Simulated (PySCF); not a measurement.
C4H4Cl2, SMILES C1C(Cl)=C(Cl)C1. Atoms are numbered in the order given.

```xyz
10

Cl    -1.8672     0.0000     0.9726
C     -0.6722     0.0000    -0.2566
C      0.6722     0.0000    -0.2566
Cl     1.8672     0.0000     0.9726
C      0.7859     0.0000    -1.7655
C     -0.7859     0.0000    -1.7655
H      1.2475     0.9002    -2.2011
H      1.2475    -0.9002    -2.2011
H     -1.2475    -0.9002    -2.2011
H     -1.2475     0.9002    -2.2011
```

Geometry: B3LYP-D3(BJ)/def2-SVP.

Two levels are set side by side: PBE/pcSseg-1 (PySCF) and KT2/pcSseg-1 (PySCF). GIAO shifts against HCl (³⁵Cl), TMS (¹H), TMS (¹³C) at the same level; non-relativistic, no solvent, atoms listed together averaged. Without spin–orbit terms, shifts of atoms bonded to Cl or Br come out too high at both levels. Differences are taken from unrounded values.

```tsv
quantity	PBE
δ(³⁵Cl) of Cl1, Cl4 (ppm)	258.2
δ(¹³C) of C2, C3 (ppm)	137.0
δ(¹³C) of C5, C6 (ppm)	40.1
δ(¹H) of H7, H8, H9, H10 (ppm)	2.89
```

Problem. These are the PBE values. What does KT2 give? (An estimate is asked for; the answer gives what the named calculation found.)

Solution. 
```
quantity                          KT2  PBE minus KT2
------------------------------  -----  -------------
δ(³⁵Cl) of Cl1, Cl4 (ppm)       249.9            8.3
δ(¹³C) of C2, C3 (ppm)          129.6            7.4
δ(¹³C) of C5, C6 (ppm)           40.7           -0.6
δ(¹H) of H7, H8, H9, H10 (ppm)   2.97          -0.08
```

Rough cost on one machine, each run with all the roots and properties that it gave: KT2 against PBE within a factor of 2.
